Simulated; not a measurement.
Species: Es77+. Configuration: [Ar] 3d4 (the NIST ground configuration). Method: scalar-relativistic Kohn-Sham, PBEsol, spin-polarised, spherical densities, finite nucleus; open shells are filled with parallel spins first (spin-orbit coupling, left out, can overturn this in heavy ions); Fermi nuclear charge, rms radius 5.85 fm (estimated from 0.836 A^(1/3) + 0.57 fm); computed with a radial shooting solver on a logarithmic mesh with Libxc functionals.

Normalised radial functions P(r) = r R(r), r in bohr:

r	3p up	3d up
0.001452	0.0535	0.0004
0.001831	0.0768	0.0008
0.002309	0.1099	0.0015
0.002911	0.1567	0.0027
0.003672	0.2223	0.0049
0.00463	0.3131	0.0090
0.005839	0.4364	0.0164
0.007364	0.5998	0.0296
0.009287	0.8087	0.0532
0.01171	1.0625	0.0943
0.01477	1.3476	0.1646
0.01863	1.6283	0.2811
0.02349	1.8375	0.4670
0.02963	1.8726	0.7486
0.03736	1.6091	1.1468
0.04712	0.9446	1.6590
0.05942	-0.1228	2.2336
0.07494	-1.4102	2.7493
0.0945	-2.5342	3.0252
0.1192	-3.0530	2.8934
0.1503	-2.7526	2.3222
0.1895	-1.8604	1.4956
0.239	-0.9080	0.7303
0.3015	-0.3004	0.2517
0.3802	-0.0616	0.0558
0.4794	-0.0070	0.0071
0.6046	-0.0004	0.0004
0.7625	0.0000	0.0000

3p up: eigenvalue -11138.7 eV, 1 radial node at r = 0.0580 bohr, <r> = 0.131 bohr, 90 % of the charge inside 0.195 bohr. 3d up: eigenvalue -10168.0 eV, 0 radial nodes, <r> = 0.118 bohr, 90 % of the charge inside 0.180 bohr.

Run time: the run behind this took 0.13 s of wall time on one thread (processor not recorded).
